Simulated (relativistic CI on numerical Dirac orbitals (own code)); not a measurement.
# Energy levels of Cf⁷⁷⁺

Computed by Dirac-Coulomb-Breit CI, orbitals from a KLI potential per configuration, a model potential for QED, unscaled Slater integrals (own radial code, finite nucleus).

Configurations in the expansion (outside the closed core [Ne]): 3s²3p⁶3d³, 3s²3p⁵3d⁴, 3s3p⁶3d⁴, 3s²3p⁶3d²4s, 3s²3p⁶3d²4p, 3s²3p⁶3d²4d, 3s²3p⁵3d³4s, 3s²3p⁶3d²4f, 3s²3p⁵3d³4p, 3s²3p⁶3d4s4p, 3s3p⁶3d³4s, 3s²3p⁶3d²5s, 3p⁶3d⁵, 3p⁵3d⁶, 3p⁵3d⁵4s, 3s²3p⁶3d4s², 3s²3p⁶4s²4p, 3s²3p⁶4s²4d. Double excitations out of closed p, d and f shells are left out; levels of such configurations are missing from the list, as are those of other unlisted configurations, and high levels can miss mixing partners. These lack a partner that the ground configuration has and come out too high: 3s²3p⁵3d³4p.

The lowest level is 3s²3p⁶3d³ ²D3/2, with 44 % of that term; Hund's rules for 3s²3p⁶3d³ give ⁴F with J = 3/2, of which the calculation keeps J, while another term leads.

```
No.  Configuration  Term     J   E (eV)    %  Landé g           jj configuration (%)
  1      3s²3p⁶3d³    ²D   3/2     0.00   44    0.750                  3d3/2^3 (100)
  2      3s²3p⁶3d³    ⁴F   5/2   262.69   77    1.048            3d3/2^2 3d5/2 (100)
  3      3s²3p⁶3d³    ⁴P   3/2   271.40   38    1.133            3d3/2^2 3d5/2 (100)
  4      3s²3p⁶3d³    ²H   9/2   274.50   50    1.006            3d3/2^2 3d5/2 (100)
  5      3s²3p⁶3d³    ²G   7/2   276.79   51    1.014            3d3/2^2 3d5/2 (100)
  6      3s²3p⁶3d³    ⁴P   1/2   279.30   55    1.746            3d3/2^2 3d5/2 (100)
  7      3s²3p⁶3d³    ²D   5/2   316.49   53    1.179            3d3/2^2 3d5/2 (100)
  8      3s²3p⁵3d⁴   ²P°   3/2   421.04   20    1.350           3p3/2^3 3d3/2^4 (99)
  9      3s²3p⁶3d³    ⁴F   7/2   537.14   73    1.127            3d3/2 3d5/2^2 (100)
 10      3s²3p⁶3d³    ⁴F   9/2   543.59   47    1.113            3d3/2 3d5/2^2 (100)
 11      3s²3p⁶3d³    ⁴P   3/2   553.19   40    1.072            3d3/2 3d5/2^2 (100)
 12      3s²3p⁶3d³    ²H  11/2   555.75  100    1.068            3d3/2 3d5/2^2 (100)
 13      3s²3p⁶3d³    ²P   1/2   557.38   55    1.549            3d3/2 3d5/2^2 (100)
 14      3s²3p⁶3d³    ⁴P   5/2   557.71   46    1.321             3d3/2 3d5/2^2 (99)
 15      3s²3p⁶3d³    ²F   7/2   570.83   73    1.060            3d3/2 3d5/2^2 (100)
 16      3s²3p⁶3d³    ²F   5/2   573.30   49    1.059            3d3/2 3d5/2^2 (100)
 17      3s²3p⁶3d³    ²D   3/2   604.95   86    0.830            3d3/2 3d5/2^2 (100)
 18      3s²3p⁵3d⁴   ⁴D°   5/2   674.28   30    1.431     3p3/2^3 3d3/2^3 3d5/2 (99)
 19      3s²3p⁵3d⁴   ⁴P°   1/2   685.45   27    1.676     3p3/2^3 3d3/2^3 3d5/2 (99)
 20      3s²3p⁵3d⁴   ²D°   3/2   686.45   25    1.300     3p3/2^3 3d3/2^3 3d5/2 (99)
 21      3s²3p⁵3d⁴   ⁴F°   9/2   687.87   26    1.153     3p3/2^3 3d3/2^3 3d5/2 (99)
 22      3s²3p⁵3d⁴   ²F°   7/2   689.07   27    1.160     3p3/2^3 3d3/2^3 3d5/2 (99)
 23      3s²3p⁵3d⁴   ²H°  11/2   691.47   31    1.116    3p3/2^3 3d3/2^3 3d5/2 (100)
 24      3s²3p⁵3d⁴   ²F°   7/2   698.19   21    1.116     3p3/2^3 3d3/2^3 3d5/2 (99)
 25      3s²3p⁵3d⁴   ²F°   5/2   706.63   24    1.043     3p3/2^3 3d3/2^3 3d5/2 (99)
 26      3s²3p⁵3d⁴   ⁴D°   3/2   714.38   21    1.333     3p3/2^3 3d3/2^3 3d5/2 (98)
 27      3s²3p⁵3d⁴   ²G°   9/2   717.30   33    1.097     3p3/2^3 3d3/2^3 3d5/2 (99)
 28      3s²3p⁵3d⁴   ⁴D°   5/2   717.70   24    1.222     3p3/2^3 3d3/2^3 3d5/2 (99)
 29      3s²3p⁵3d⁴   ²F°   7/2   724.07   25    1.116     3p3/2^3 3d3/2^3 3d5/2 (99)
 30      3s²3p⁵3d⁴   ⁴D°   1/2   749.30   41    0.544     3p3/2^3 3d3/2^3 3d5/2 (99)
 31      3s²3p⁵3d⁴   ²F°   5/2   755.06   41    0.867     3p3/2^3 3d3/2^3 3d5/2 (99)
 32      3s²3p⁵3d⁴   ²D°   3/2   764.49   40    0.824     3p3/2^3 3d3/2^3 3d5/2 (99)
 33      3s²3p⁶3d³    ²G   9/2   819.62   46    1.166                  3d5/2^3 (100)
 34      3s²3p⁶3d³    ²P   3/2   841.12   46    1.163                  3d5/2^3 (100)
 35      3s²3p⁶3d³    ²D   5/2   855.68   56    1.166                  3d5/2^3 (100)
 36      3s²3p⁵3d⁴   ⁶D°   7/2   941.62   29    1.367   3p3/2^3 3d3/2^2 3d5/2^2 (99)
 37      3s²3p⁵3d⁴   ⁶D°   9/2   942.54   26    1.230   3p3/2^3 3d3/2^2 3d5/2^2 (99)
 38      3s²3p⁵3d⁴   ⁴G°  11/2   949.95   33    1.179   3p3/2^3 3d3/2^2 3d5/2^2 (99)
 39      3s²3p⁵3d⁴   ⁴P°   1/2   951.01   32    1.567  3p3/2^3 3d3/2^2 3d5/2^2 (100)
 40      3s²3p⁵3d⁴   ⁴F°   3/2   951.85   23    1.338   3p3/2^3 3d3/2^2 3d5/2^2 (99)
 41      3s²3p⁵3d⁴   ⁴I°  13/2   954.76   46    1.132  3p3/2^3 3d3/2^2 3d5/2^2 (100)
 42      3s²3p⁵3d⁴   ⁶P°   5/2   955.15   24    1.348   3p3/2^3 3d3/2^2 3d5/2^2 (99)
 43      3s²3p⁵3d⁴   ²K°  15/2   957.27   57    1.101  3p3/2^3 3d3/2^2 3d5/2^2 (100)
 44      3s²3p⁵3d⁴   ⁴G°  11/2   959.82   31    1.124  3p3/2^3 3d3/2^2 3d5/2^2 (100)
 45      3s²3p⁵3d⁴   ⁴F°   7/2   960.15   22    1.057  3p3/2^3 3d3/2^2 3d5/2^2 (100)
 46      3s²3p⁵3d⁴   ²G°   9/2   963.08   28    1.151   3p3/2^3 3d3/2^2 3d5/2^2 (99)
 47      3s²3p⁵3d⁴   ⁴F°   7/2   965.40   26    1.234   3p3/2^3 3d3/2^2 3d5/2^2 (99)
 48      3s²3p⁵3d⁴   ⁴F°   5/2   968.43   22    1.080   3p3/2^3 3d3/2^2 3d5/2^2 (99)
 49      3s²3p⁵3d⁴   ²H°   9/2   969.62   40    1.060   3p3/2^3 3d3/2^2 3d5/2^2 (99)
 50      3s²3p⁵3d⁴   ⁴D°   5/2   971.45   37    1.238   3p3/2^3 3d3/2^2 3d5/2^2 (99)
 51      3s²3p⁵3d⁴   ⁴P°   3/2   971.98   27    1.381   3p3/2^3 3d3/2^2 3d5/2^2 (99)
 52      3s²3p⁵3d⁴   ²I°  13/2   972.40   57    1.075  3p3/2^3 3d3/2^2 3d5/2^2 (100)
 53      3s²3p⁵3d⁴   ⁴D°   7/2   976.23   34    1.157  3p3/2^3 3d3/2^2 3d5/2^2 (100)
 54      3s²3p⁵3d⁴   ²H°  11/2   977.09   56    1.080  3p3/2^3 3d3/2^2 3d5/2^2 (100)
 55      3s²3p⁵3d⁴   ²G°   9/2   977.38   35    1.110   3p3/2^3 3d3/2^2 3d5/2^2 (99)
 56      3s²3p⁵3d⁴   ²F°   5/2   978.18   36    1.003   3p3/2^3 3d3/2^2 3d5/2^2 (99)
 57      3s²3p⁵3d⁴   ²D°   3/2   984.14   35    0.890   3p3/2^3 3d3/2^2 3d5/2^2 (99)
 58      3s²3p⁵3d⁴   ⁴G°   7/2   993.99   26    1.122   3p3/2^3 3d3/2^2 3d5/2^2 (99)
 59      3s²3p⁵3d⁴   ⁴G°  11/2   995.22   47    1.138  3p3/2^3 3d3/2^2 3d5/2^2 (100)
 60      3s²3p⁵3d⁴   ²D°   3/2   998.75   25    1.243   3p3/2^3 3d3/2^2 3d5/2^2 (99)
 61      3s²3p⁵3d⁴   ²H°   9/2  1000.43   30    1.076   3p3/2^3 3d3/2^2 3d5/2^2 (99)
 62      3s²3p⁵3d⁴   ²F°   5/2  1003.80   36    1.104   3p3/2^3 3d3/2^2 3d5/2^2 (99)
 63      3s²3p⁵3d⁴   ⁴D°   1/2  1004.51   55    0.719   3p3/2^3 3d3/2^2 3d5/2^2 (98)
 64      3s²3p⁵3d⁴   ⁴D°   3/2  1008.33   26    1.014   3p3/2^3 3d3/2^2 3d5/2^2 (99)
 65      3s²3p⁵3d⁴   ⁴F°   5/2  1008.71   29    1.129   3p3/2^3 3d3/2^2 3d5/2^2 (99)
 66      3s²3p⁵3d⁴   ²G°   7/2  1009.76   28    1.095   3p3/2^3 3d3/2^2 3d5/2^2 (99)
 67      3s²3p⁵3d⁴   ²H°  11/2  1012.13   50    1.079   3p3/2^3 3d3/2^2 3d5/2^2 (99)
 68      3s²3p⁵3d⁴   ⁴F°   9/2  1019.47   44    1.157  3p3/2^3 3d3/2^2 3d5/2^2 (100)
 69      3s²3p⁵3d⁴   ⁴D°   3/2  1023.71   32    1.016   3p3/2^3 3d3/2^2 3d5/2^2 (99)
 70      3s²3p⁵3d⁴   ²F°   7/2  1026.48   29    1.073   3p3/2^3 3d3/2^2 3d5/2^2 (99)
```

Energies count from the lowest computed level; ° marks odd parity. Filled j subshells are mostly left out of the jj labels.

The mean weight of the leading LS term, summed over parents, in these 70 levels is 39 %, and that of the leading jj configuration (from the same eigenvectors) 99 %, so jj coupling describes them better and the LS labels are nominal.

At this charge energies of transitions that change n are usually good to better than 1 %, and those within a shell (Δn = 0) to a few per cent.

LS names give the leading component of a level, which can be under half, so a name can repeat, a term be missing and a line seem to break the LS rules.

The run behind this took 1.2 s on one thread of Intel Xeon Platinum 8375C (Ice Lake). The host was shared with other jobs.
